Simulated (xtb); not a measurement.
xtb input (GFN2-xTB):

```bash
xtb mol.xyz --gfn 2 --sp --chrg 1 --uhf 0
```
mol.xyz:
```
20

C     -0.16093907    -1.76053309     0.00094018
C      0.87229669    -1.23444662    -1.01075713
C      1.79427147    -0.14070695    -0.45963437
C      1.17011190     1.23003685    -0.23529169
S     -0.24783306     1.16407865     0.93616009
C     -1.57138180     0.42297631    -0.10036899
C     -1.54669190    -1.10234386    -0.02074137
H      0.25848899    -1.69016908     1.01057032
H     -0.31595623    -2.82684348    -0.16350895
H      0.38272056    -0.89558983    -1.92892247
H      1.51438074    -2.06264078    -1.31008702
H      2.61356779     0.03449330    -1.16148368
H      2.25630429    -0.48625346     0.46802658
H      1.87357545     1.92001252     0.23145738
H      0.78474854     1.67161886    -1.15375222
H     -2.50369404     0.83825521     0.28102492
H     -1.40295477     0.80110927    -1.10708276
H     -2.10900180    -1.44925758    -0.89085776
H     -2.10523580    -1.42510557     0.85829862
H     -0.62761882     2.45521624     0.84287593
```

Output:

```
           -------------------------------------------------
          |                Calculation Setup                |
           -------------------------------------------------

           -------------------------------------------------
          |                 G F N 2 - x T B                 |
           -------------------------------------------------

        Reference                      10.1021/acs.jctc.8b01176
      * Hamiltonian:
        H0-scaling (s, p, d)           1.850000    2.230000    2.230000
        zeta-weighting                 0.500000
      * Dispersion:
        s8                             2.700000
        a1                             0.520000
        a2                             5.000000
        s9                             5.000000
      * Repulsion:
        kExp                           1.500000    1.000000
        rExp                           1.000000
      * Coulomb:
        alpha                          2.000000
        third order                    shell-resolved
        anisotropic                    true
        a3                             3.000000
        a5                             4.000000
        cn-shift                       1.200000
        cn-exp                         4.000000
        max-rad                        5.000000

          ...................................................
          :                      SETUP                      :
          :.................................................:
          :  # basis functions                  47          :
          :  # atomic orbitals                  46          :
          :  # shells                           28          :
          :  # electrons                        42          :
          :  max. iterations                   250          :
          :  Hamiltonian                  GFN2-xTB          :
          :  restarted?                      false          :
          :  GBSA solvation                  false          :
          :  PC potential                    false          :
          :  electronic temp.          300.0000000     K    :
          :  accuracy                    1.0000000          :
          :  -> integral cutoff          0.2500000E+02      :
          :  -> integral neglect         0.1000000E-07      :
          :  -> SCF convergence          0.1000000E-05 Eh   :
          :  -> wf. convergence          0.1000000E-03 e    :
          :  Broyden damping             0.4000000          :
          :  net charge                          1          :
          :  unpaired electrons                  0          :
          ...................................................

 iter      E             dE          RMSdq      gap      omega  full diag
   1    -22.5422785 -0.225423E+02  0.292E+00    6.24       0.0  T
   2    -22.5678231 -0.255446E-01  0.173E+00    5.35       1.0  T
   3    -22.5705290 -0.270586E-02  0.737E-01    4.65       1.0  T
   4    -22.5709348 -0.405780E-03  0.303E-01    4.51       1.0  T
   5    -22.5709904 -0.556361E-04  0.506E-02    4.56       1.0  T
   6    -22.5709933 -0.291506E-05  0.250E-02    4.56       1.0  T
   7    -22.5709939 -0.576459E-06  0.400E-03    4.57       5.6  T
   8    -22.5709939 -0.286449E-07  0.218E-03    4.57      10.2  T
   9    -22.5709939 -0.547933E-08  0.720E-04    4.57      31.0  T
  10    -22.5709939 -0.383878E-09  0.239E-04    4.57      93.5  T

   *** convergence criteria satisfied after 10 iterations ***

         #    Occupation            Energy/Eh            Energy/eV
      -------------------------------------------------------------
         1        2.0000           -0.9476675             -25.7873
       ...           ...                  ...                  ...
        15        2.0000           -0.6367356             -17.3265
        16        2.0000           -0.6234346             -16.9645
        17        2.0000           -0.6184286             -16.8283
        18        2.0000           -0.5997828             -16.3209
        19        2.0000           -0.5847062             -15.9107
        20        2.0000           -0.5781078             -15.7311
        21        2.0000           -0.5720364             -15.5659 (HOMO)
        22                         -0.4041338             -10.9970 (LUMO)
        23                         -0.4013872             -10.9223
        24                         -0.2841836              -7.7330
        25                         -0.2257051              -6.1417
        26                         -0.2210890              -6.0161
       ...                                ...                  ...
        46                          0.3271307               8.9017
      -------------------------------------------------------------
                  HL-Gap            0.1679026 Eh            4.5689 eV
             Fermi-level           -0.4880851 Eh          -13.2815 eV

 SCC (total)                   0 d,  0 h,  0 min,  0.010 sec
 SCC setup                      ...        0 min,  0.000 sec (  0.894%)
 Dispersion                     ...        0 min,  0.000 sec (  0.936%)
 classical contributions        ...        0 min,  0.000 sec (  0.305%)
 integral evaluation            ...        0 min,  0.002 sec ( 15.852%)
 iterations                     ...        0 min,  0.005 sec ( 44.977%)
 molecular gradient             ...        0 min,  0.004 sec ( 35.978%)
 printout                       ...        0 min,  0.000 sec (  0.868%)

         :::::::::::::::::::::::::::::::::::::::::::::::::::::
         ::                     SUMMARY                     ::
         :::::::::::::::::::::::::::::::::::::::::::::::::::::
         :: total energy             -22.283545448960 Eh    ::
         :: gradient norm              0.019417414390 Eh/a0 ::
         :: HOMO-LUMO gap              4.568863141366 eV    ::
         ::.................................................::
         :: SCC energy               -22.570920748855 Eh    ::
         :: -> isotropic ES            0.092072659936 Eh    ::
         :: -> anisotropic ES         -0.004576512587 Eh    ::
         :: -> anisotropic XC          0.013881068834 Eh    ::
         :: -> dispersion             -0.013907150825 Eh    ::
         :: repulsion energy           0.287375299895 Eh    ::
         :: add. restraining           0.000000000000 Eh    ::
         :: total charge               1.000000000000 e     ::
         :::::::::::::::::::::::::::::::::::::::::::::::::::::

           -------------------------------------------------
          |                Property Printout                |
           -------------------------------------------------

    * Orbital Energies and Occupations

         #    Occupation            Energy/Eh            Energy/eV
      -------------------------------------------------------------
         1        2.0000           -0.9476675             -25.7873
       ...           ...                  ...                  ...
         9        2.0000           -0.7015776             -19.0909
        10        2.0000           -0.6929998             -18.8575
        11        2.0000           -0.6739653             -18.3395
        12        2.0000           -0.6663594             -18.1326
        13        2.0000           -0.6586668             -17.9232
        14        2.0000           -0.6470695             -17.6077
        15        2.0000           -0.6367356             -17.3265
        16        2.0000           -0.6234346             -16.9645
        17        2.0000           -0.6184286             -16.8283
        18        2.0000           -0.5997828             -16.3209
        19        2.0000           -0.5847062             -15.9107
        20        2.0000           -0.5781078             -15.7311
        21        2.0000           -0.5720364             -15.5659 (HOMO)
        22                         -0.4041338             -10.9970 (LUMO)
        23                         -0.4013872             -10.9223
        24                         -0.2841836              -7.7330
        25                         -0.2257051              -6.1417
        26                         -0.2210890              -6.0161
        27                         -0.1613403              -4.3903
        28                         -0.0971855              -2.6446
        29                         -0.0839742              -2.2851
        30                         -0.0758975              -2.0653
        31                         -0.0576419              -1.5685
        32                         -0.0346722              -0.9435
       ...                                ...                  ...
        46                          0.3271307               8.9017
      -------------------------------------------------------------
                  HL-Gap            0.1679026 Eh            4.5689 eV
             Fermi-level           -0.4880851 Eh          -13.2815 eV

     #   Z          covCN         q      C6AA      α(0)
     1   6 C        3.799    -0.075    21.943     6.670
     2   6 C        3.798    -0.074    21.917     6.666
     3   6 C        3.823    -0.072    21.866     6.654
     4   6 C        3.792    -0.057    21.608     6.620
     5  16 S        2.910     0.273   130.409    19.220
     6   6 C        3.792    -0.056    21.594     6.618
     7   6 C        3.827    -0.073    21.873     6.655
     8   1 H        0.924     0.053     2.282     2.363
     9   1 H        0.925     0.075     2.035     2.231
    10   1 H        0.924     0.055     2.258     2.350
    11   1 H        0.925     0.073     2.057     2.243
    12   1 H        0.924     0.087     1.911     2.162
    13   1 H        0.924     0.072     2.067     2.248
    14   1 H        0.925     0.101     1.773     2.082
    15   1 H        0.925     0.093     1.854     2.130
    16   1 H        0.925     0.099     1.797     2.097
    17   1 H        0.925     0.094     1.839     2.120
    18   1 H        0.924     0.084     1.938     2.177
    19   1 H        0.924     0.073     2.053     2.241
    20   1 H        0.922     0.177     1.222     1.729

 Mol. C6AA /au·bohr⁶  :       3284.841946
 Mol. C8AA /au·bohr⁸  :      85527.703736
 Mol. α(0) /au        :         87.273363

Wiberg/Mayer (AO) data.
largest (>0.10) Wiberg bond orders for each atom

 ---------------------------------------------------------------------------
     #   Z sym  total        # sym  WBO       # sym  WBO       # sym  WBO
 ---------------------------------------------------------------------------
     1   6 C    3.990 --     2 C    1.005     7 C    1.005     9 H    0.970
                             8 H    0.968
     2   6 C    3.990 --     3 C    1.007     1 C    1.005    10 H    0.974
                            11 H    0.972
     3   6 C    3.979 --     4 C    1.011     2 C    1.007    13 H    0.970
                            12 H    0.953
     4   6 C    3.933 --     3 C    1.011    15 H    0.962    14 H    0.958
                             5 S    0.950
     5  16 S    2.986 --     4 C    0.950     6 C    0.950    20 H    0.942
     6   6 C    3.933 --     7 C    1.007    17 H    0.961    16 H    0.961
                             5 S    0.950
     7   6 C    3.980 --     6 C    1.007     1 C    1.005    19 H    0.974
                            18 H    0.957
     8   1 H    0.997 --     1 C    0.968
     9   1 H    0.994 --     1 C    0.970
    10   1 H    0.997 --     2 C    0.974
    11   1 H    0.995 --     2 C    0.972
    12   1 H    0.992 --     3 C    0.953
    13   1 H    0.995 --     3 C    0.970
    14   1 H    0.990 --     4 C    0.958
    15   1 H    0.991 --     4 C    0.962
    16   1 H    0.990 --     6 C    0.961
    17   1 H    0.991 --     6 C    0.961
    18   1 H    0.993 --     7 C    0.957
    19   1 H    0.995 --     7 C    0.974
    20   1 H    0.968 --     5 S    0.942
Note: The following floating-point exceptions are signalling: IEEE_UNDERFLOW_FLAG IEEE_DENORMAL
normal termination of xtb
 ---------------------------------------------------------------------------

Topologies differ in total number of bonds
Writing topology from bond orders to xtbtopo.mol

molecular dipole:
                 x           y           z       tot (Debye)
 q only:       -0.311       1.368       0.254
   full:       -0.393       1.652       0.096       4.323
molecular quadrupole (traceless):
                xx          xy          yy          xz          yz          zz
 q only:        1.159      -0.369       4.643      -1.710       3.352      -5.801
  q+dip:        0.563      -1.004       5.279      -1.230       2.353      -5.842
   full:        1.063      -0.825       5.522      -1.466       2.668      -6.585

           -------------------------------------------------
          | TOTAL ENERGY              -22.283545448960 Eh   |
          | GRADIENT NORM               0.019417414390 Eh/α |
          | HOMO-LUMO GAP               4.568863141366 eV   |
           -------------------------------------------------

------------------------------------------------------------------------
------------------------------------------------------------------------
 total:
 SCF:
```
